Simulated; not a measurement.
Pd4+, 42 electrons, occupied as [Ar] 3d10 4s1 4p6 4d6 5s1 (not the ground configuration). Calculated with a radial shooting solver on a logarithmic mesh with Libxc functionals: scalar-relativistic Kohn-Sham, PBE, spin-polarised, spherical densities, finite nucleus; open shells are filled with parallel spins first (spin-orbit coupling, left out, can overturn this in heavy ions); Fermi nuclear charge, rms radius 4.5318 fm.

Normalised radial functions P(r) = r R(r), r in bohr:

r,4s up
0.00125,0.0549
0.001654,0.0701
0.002188,0.0889
0.002895,0.1117
0.0038,0.1380
0.005029,0.1687
0.006653,0.2018
0.008733,0.2330
0.01156,0.2587
0.01529,0.2685
0.02023,0.2497
0.02655,0.1898
0.03513,0.0740
0.04648,-0.0946
0.06151,-0.2850
0.08073,-0.4225
0.1068,-0.4152
0.1413,-0.1796
0.187,0.2408
0.2455,0.6088
0.3248,0.6268
0.4297,0.1266
0.564,-0.6234
0.7463,-1.1640
0.9875,-1.1360
1.307,-0.7012
1.715,-0.2853
2.269,-0.0683
3.002,-0.0087
3.972,-0.0005
5.214,0.0000
6.899,0.0000

4s up: eigenvalue -152.84 eV, 3 radial nodes at r = 0.0401, 0.161, 0.451 bohr, <r> = 0.924 bohr, 90 % of the charge inside 1.33 bohr.

The run behind this needed 0.28 s on one thread of Arm Neoverse N1. The host was shared, so the time is rough.
